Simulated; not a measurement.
Coupled-cluster diagnostics for diborane 1,1-di Me (C2H10B2).

Geometry of the singlet (PBE0-D4/def2-SVP):

| atom | x (Å) | y (Å) | z (Å) |
| --- | --- | --- | --- |
| B1 | -0.009 | 0.027 | 0.057 |
| C2 | 0.686 | -0.602 | 1.332 |
| C3 | -0.915 | 1.319 | 0.171 |
| H4 | 0.915 | 0.194 | -0.944 |
| B5 | 0.236 | -0.736 | -1.544 |
| H6 | 0.929 | -1.720 | -1.625 |
| H7 | -0.297 | -0.253 | -2.512 |
| H8 | -0.673 | -0.949 | -0.641 |
| H9 | -0.077 | -0.882 | 2.077 |
| H10 | 1.329 | 0.147 | 1.822 |
| H11 | 1.297 | -1.491 | 1.119 |
| H12 | -0.331 | 2.154 | 0.593 |
| H13 | -1.743 | 1.140 | 0.878 |
| H14 | -1.347 | 1.652 | -0.783 |

Correlated methods freeze 4 core orbitals.

(1) Estimate the CCSD(T) correlation energy, the shares of MP2 and (T), T1 and the reference's ⟨S²⟩ for: charge 0, singlet, own geometry in def2-TZVPP; and the rough time on 4 threads of Arm Neoverse V2 on a shared host.

Answers

(1) 
```json
{"state": "charge 0, singlet, own geometry", "basis": "def2-TZVPP", "correlation (eV)": "-18.896", "MP2 share (%)": "88.3", "(T) share (%)": "3.5", "T1": "0.010", "⟨S²⟩ (pure)": "0.00 (0.00)", "wall time": "4.9 min"}
```
Customary marks for T1 are 0.02 (closed shells), 0.045 (open shells) and about 0.05 (3d metals). T1 stays under 0.02 throughout.
